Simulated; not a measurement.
Coupled-cluster diagnostics for the cluster Be₄O₃.

Geometry of the singlet (PBE0-D4/def2-SVP):

```xyz
7

Be   -0.655   -0.983    0.778
Be    0.663    0.980   -0.776
Be   -1.985   -2.965    2.329
Be    1.970    2.973   -2.332
O     1.321    1.974   -1.558
O    -1.320   -1.974    1.558
O     0.006   -0.004    0.001
```

Correlated methods freeze 3 core orbitals. Another isomer (singlet) lies 2.99 eV lower at PBE0-D4/def2-TZVP; other spin states weren't run for this one.

**Question.** Estimate the CCSD(T) correlation energy, the shares of MP2 and (T), T1 and the reference's ⟨S²⟩ for: charge 0, singlet, own geometry in def2-TZVPP; and the rough time on 4 threads of Arm Neoverse V2 on a shared host.

**Answer.** 
```tsv
state	basis	correlation (eV)	MP2 share (%)	(T) share (%)	T1	⟨S²⟩ (pure)	wall time	remarks
charge 0, singlet, own geometry	def2-TZVPP	-30.920	100.6	4.7	0.035	0.00 (0.00)	2.7 min	flagged by the program, large T1, restricted SCF unstable
```
Customary marks for T1 are 0.02 (closed shells), 0.045 (open shells) and about 0.05 (3d metals). T1 exceeds 0.02 in 1 of 1 rows and 0.045 in 0; the higher it lies, the less the single-reference result can be trusted.
